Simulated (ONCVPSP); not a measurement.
## Au (Z = 79): ONCV pseudisation with PBE, fully relativistic reference atom.

gold (Au), optimised norm-conserving Vanderbilt (ONCV), made with ONCVPSP 4.0.1 (PBE, fully relativistic). Core [Xe] 4f14, reference 5d10 6s0.75 6p0.25. Waves: 6s: rc 2.40 bohr, ncon 4, nbas 7, qcut 2.3 1/bohr, 3 projectors, debl 1.3 Ha; 6p: rc 2.60 bohr, ncon 5, nbas 7, qcut 3.3 1/bohr, 2 projectors, debl 1.9 Ha; 5d: rc 1.45 bohr, ncon 3, nbas 6, qcut 6.5 1/bohr, 2 projectors, debl 3.2 Ha. Local part: polynomial inside 1.20 bohr (lpopt 4, dvloc0 0 Ha). Core correction: Teter function, fcfact 5.75, rcfact 1.65.

Open shells are filled in proportion to 2j + 1.

All-electron outer shells of the reference configuration (PBE, scalar-relativistic, ld1.x):

| shell | level (eV) | outermost node (bohr) | outermost maximum (bohr) |
| --- | --- | --- | --- |
| 4f | -81.73 | – | 0.37 |
| 5p | -60.40 | 0.52 | 0.96 |
| 5d | -7.48 | 0.56 | 1.21 |
| 6s | -6.22 | 1.11 | 2.29 |
| 6p | -1.12 | 1.32 | 3.60 |

Does this generation succeed?

No. ONCVPSP 4.0.1 stopped with "test_data: must have ncon+3 <= nbas <= ncon+5, l= 1": the input breaks a rule of the program on the basis size: nbas must lie between ncon + 3 and ncon + 5.

Time and hardware: the ONCVPSP run behind this lasted 0.01 s of wall time on one thread (processor not recorded).
